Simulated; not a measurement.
All-electron atom: a nucleus of charge 109.9 with 109 electrons in [Rn] 5f14 6d7 7s2.

Calculated with a radial shooting solver on a logarithmic mesh with Libxc functionals: scalar-relativistic Kohn-Sham, PBE, spin-polarised, spherical densities, point nucleus; open shells are filled with parallel spins first (spin-orbit coupling, left out, can overturn this in heavy ions).

Energy parts (eV):
| part | energy |
|---|---|
| total | -1216089.88 |
| kinetic | 1609376.90 |
| electron-nucleus | -3241622.27 |
| Hartree | 434101.78 |
| exchange-correlation | -17946.28 |

Orbitals (lengths in bohr, moments of r in powers of bohr):
| orbital | occ. | eigenvalue (eV) | <r^2> | <r> |
|---|---|---|---|---|
| 1s up | 1 | -183779.4 | 0.0001484 | 0.01009 |
| 1s down | 1 | -183779.4 | 0.0001484 | 0.01009 |
| 2s up | 1 | -37075.82 | 0.002167 | 0.04244 |
| 2s down | 1 | -37075.73 | 0.002167 | 0.04244 |
| 2p up | 3 | -28028.27 | 0.002238 | 0.04261 |
| 2p down | 3 | -28028.18 | 0.002238 | 0.04261 |
| 3s up | 1 | -9879.331 | 0.01410 | 0.1108 |
| 3s down | 1 | -9879.294 | 0.01410 | 0.1108 |
| 3p up | 3 | -7463.993 | 0.01684 | 0.1203 |
| 3p down | 3 | -7463.955 | 0.01684 | 0.1203 |
| 3d up | 5 | -5979.456 | 0.01435 | 0.1109 |
| 3d down | 5 | -5979.387 | 0.01435 | 0.1109 |
| 4s up | 1 | -2792.475 | 0.06318 | 0.2365 |
| 4s down | 1 | -2792.394 | 0.06318 | 0.2365 |
| 4p up | 3 | -2012.572 | 0.07977 | 0.2651 |
| 4p down | 3 | -2012.501 | 0.07977 | 0.2651 |
| 4d up | 5 | -1447.355 | 0.08605 | 0.2737 |
| 4d down | 5 | -1447.270 | 0.08604 | 0.2737 |
| 4f up | 7 | -914.0679 | 0.07828 | 0.2605 |
| 4f down | 7 | -913.9859 | 0.07828 | 0.2605 |
| 5s up | 1 | -713.0912 | 0.2460 | 0.4690 |
| 5s down | 1 | -712.8957 | 0.2460 | 0.4690 |
| 5p up | 3 | -456.0393 | 0.3306 | 0.5429 |
| 5p down | 3 | -455.8706 | 0.3306 | 0.5429 |
| 5d up | 5 | -252.4872 | 0.4284 | 0.6150 |
| 5d down | 5 | -252.3246 | 0.4281 | 0.6148 |
| 5f up | 7 | -66.0081 | 0.6661 | 0.7549 |
| 5f down | 7 | -65.6690 | 0.6608 | 0.7523 |
| 6s up | 1 | -129.9049 | 1.056 | 0.9734 |
| 6s down | 1 | -129.1728 | 1.049 | 0.9701 |
| 6p up | 3 | -63.6125 | 1.692 | 1.229 |
| 6p down | 3 | -62.2059 | 1.678 | 1.223 |
| 6d up | 5 | -15.9003 | 3.778 | 1.807 |
| 6d down | 2 | -14.1703 | 3.917 | 1.833 |
| 7s up | 1 | -16.8260 | 6.645 | 2.432 |
| 7s down | 1 | -15.5088 | 6.970 | 2.488 |

The highest occupied level is 6d down at -14.170 eV. Spin moment in Bohr magnetons: 3. The density falls to 0.001 e/bohr^3 at r = 4.19 bohr.

Run time: the run behind this took 0.49 s on one thread (processor not recorded).
